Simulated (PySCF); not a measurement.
This PySCF input asks for the NMR shieldings of `F[SiH2][Ge@H]([SiH3])[CH2][SiH3]`, CH11FGeSi3; the geometry comes from GFN2-xTB.

```python
import basis_set_exchange as bse
import numpy as np
from pyscf import gto, dft
from pyscf.prop import nmr

atoms = """
F    -2.978709    2.054395   -0.327976
Si   -1.635934    1.959306   -1.225181
Ge   -0.508116    0.022813   -0.522652
Si   -1.511067   -1.457593    1.012012
C     1.317089    0.569370    0.070292
Si    2.488191   -0.876835    0.423323
H    -0.960807    3.221505   -0.933478
H    -2.145923    1.971145   -2.591850
H    -0.218647   -0.763214   -1.807891
H    -1.248406   -1.023755    2.386961
H    -0.993588   -2.818869    0.856047
H    -2.962255   -1.498924    0.821951
H     1.221310    1.180138    0.969858
H     1.757307    1.213781   -0.692273
H     2.633970   -1.700751   -0.779033
H     3.801742   -0.352827    0.815376
H     1.936844   -1.687656    1.514603
"""
names = dict.fromkeys(["F", "Si", "Ge", "C", "H"], "pcSseg-1")
basis = {el: gto.basis.parse(bse.get_basis(n, elements=[el], fmt="nwchem")) for el, n in names.items()}
mol = gto.M(atom=atoms, basis=basis, charge=0, verbose=0)
mf = dft.RKS(mol, xc="PBE0")
mf.grids.level = 2
mf.grids.alignment = dft.numint.BLKSIZE   # the property module wants whole blocks of grid points
mf.conv_tol = 1e-9
mf.kernel()

calc = nmr.RKS(mf)   # GIAO
C = mf.mo_coeff
Co = C[:, mf.mo_occ > 0]
resp = mf.gen_response(singlet=True, hermi=2)
def vind(x):   # induced exchange potential for any number of trial vectors
    d = np.einsum("pi,xij,qj->xpq", C, 2 * x.reshape(-1, C.shape[1], Co.shape[1]), Co, optimize=True)
    return np.einsum("xpq,pi,qj->xij", resp(d - d.transpose(0, 2, 1)), C, Co, optimize=True).ravel()
mo1, _ = nmr.rhf.solve_mo1(calc, with_cphf=vind)
sigma = calc.kernel(mo1)
for i, s in enumerate(sigma):   # ppm
    print("%2d %-2s %9.2f" % (i, mol.atom_pure_symbol(i), np.trace(s) / 3))
```

Task: What does it print?

Result: 
```
 0 F     420.21
 1 Si    325.71
 2 Ge   1615.94
 3 Si    457.89
 4 C     198.45
 5 Si    418.70
 6 H      25.93
 7 H      25.82
 8 H      27.97
 9 H      28.07
10 H      27.87
11 H      27.96
12 H      31.76
13 H      31.82
14 H      27.89
15 H      27.46
16 H      27.80
```

These numbers come from an equivalent density-fitted implementation of the same equations, which agrees with the script to about 0.01 ppm for H and up to a few tenths of a ppm for heavy atoms, so last digits may differ.

Relativistic effects, spin–orbit coupling among them, are left out; they matter for Ge and for the light atoms bonded to it.

Size and cost of the density-fitted run: 202 basis functions, 65 s wall time on 1 thread of an Arm Neoverse N1, shared host; peak memory 0.85 GiB.
